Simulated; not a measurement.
Reaction (substitution at a C–N bond): `BN(C(C)C)C(C)C` + `[OH][Ge][OH]` → `CC(C)[O][Ge][OH]` + `BNC(C)C`

Computed with an electronic-structure code on PBE0-D4/def2-TZVP structures; ΔE is electronic, products minus reactants. CCSD(T)/CBS adds triple-zeta CCSD(T) − MP2 to the extrapolated MP2 energy (def2 sets, frozen cores). DFT in def2-TZVPP. B3LYP here is the variant with VWN-RPA as its local correlation; programs differ in this. For Ge outer-core shells are correlated without core-valence functions, which leaves a few kJ/mol of doubt a bond. Scalar relativity is left out up to krypton. Each species was taken in one conformer, which may not be the lowest.

CCSD(T)/CBS gives +0.05 eV.

Question: Another level gave -0.07 eV. Which?
A. B2PLYP/def2-TZVPP
B. B3LYP/def2-TZVPP
C. HF/def2-TZVPP
D. ωB97X-V/def2-TZVPP

Answer: A. B2PLYP -0.07, ωB97X-V 0.01, HF/def2-TZVPP -0.21, B3LYP -0.16 eV.

Largest T1 diagnostic among the species: 0.015.

The D4 term adds +0.12 eV with B3LYP and +0.08 eV with PBE0; it sums over pairs of atoms, weighted by their polarisabilities, and B3LYP, whose exchange is more repulsive, gets the larger term. In def2-TZVPP, CCSD(T) changes the Hartree–Fock value by +0.26 eV (the triples alone add +0.03 eV) and MP2 changes it by +0.32 eV.

CCSD(T)/CBS has its own doubt, a few kJ/mol and more with outer-core shells, so smaller differences from it don't rank the levels.

Wall-clock times of runs on species here (5 to 24 atoms): PBE0-D4/def2-TZVPP single point (4 runs), 1.4 to 2.7 s each on 2 to 4 threads, plus one NVIDIA H100 GPU for 2 of the runs; PBE0-D4/def2-TZVP vibrational analysis (2 runs), 34 s to 2.9 min each on 2 to 4 threads. They ran on AMD EPYC 7R13 or Arm Neoverse V2 (where recorded). Some hosts and some GPUs were shared, and the program was a development build.
